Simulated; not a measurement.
Born–Oppenheimer molecular dynamics of CH7GeNS (11 atoms, charge 0, multiplicity 1). It starts at the highest image of a converged band. Of that band: The profile has 2 maxima (images 2, 6) with wells between them (image 3): this band takes more than one step, which may be the mechanism or a detour left from its start path. Neighbouring images differ by up to 3.0 eV, so the band resolves the path poorly. A vibrational analysis at the climbing image gives one clearly imaginary mode, 1265i cm⁻¹: a first-order saddle point.

All numbers below come from an electronic-structure code, RKS PBE-D4/def2-SVP.

```json
{
  "ensemble": "NVE (velocity Verlet)",
  "time step": "0.5 fs",
  "steps asked": "200",
  "starting velocities drawn for": "100 K",
  "seed": "6723"
}
```

First frame:

```xyz
11
Properties=species:S:1:pos:R:3
S -0.842 1.833 0.656
C 0.006 1.351 -0.818
N 0.439 -0.247 -0.751
Ge 0.196 -1.338 0.814
H -2.142 1.637 0.261
H 0.954 1.919 -0.883
H -0.335 0.111 -1.497
H 1.337 -0.383 -1.240
H -1.316 -1.495 1.062
H 0.949 -0.750 2.030
H 0.817 -2.695 0.385
```

(1) How far do the bonds stretch over the last three quarters of this one trajectory? (Pairs bonded in most of those frames.)

Answers

(1) 
```
   bond  mean (Å)  spread (Å)  shortest  longest
  S1–C2     1.762       0.034      1.70     1.82
  S1–H5     1.375       0.026      1.33     1.42
  C2–N3     1.451       0.083      1.30     1.63
  C2–H6     1.109       0.016      1.08     1.14
  N3–H7     1.035       0.023      1.00     1.09
  N3–H8     1.035       0.015      1.00     1.06
 Ge4–H9     1.561       0.016      1.52     1.59
Ge4–H10     1.555       0.013      1.54     1.58
Ge4–H11     1.568       0.022      1.52     1.61
```

Mean temperature of the second half: 450 K. The conserved energy stayed within 0.092 meV per atom of its start (net change 0.0045 meV per atom), so the integration is sound. The system heated up, since it started high on the potential surface and ran downhill. A run of 0.1 ps of so small a system gives no equilibrium averages. The orbitals stay closed-shell, which can raise the energy where a bond breaks towards radicals; this wasn't checked here.

Time of the run: 7.4 min on 2 threads of Arm Neoverse V1, on a shared host, peak memory 0.15 GiB.
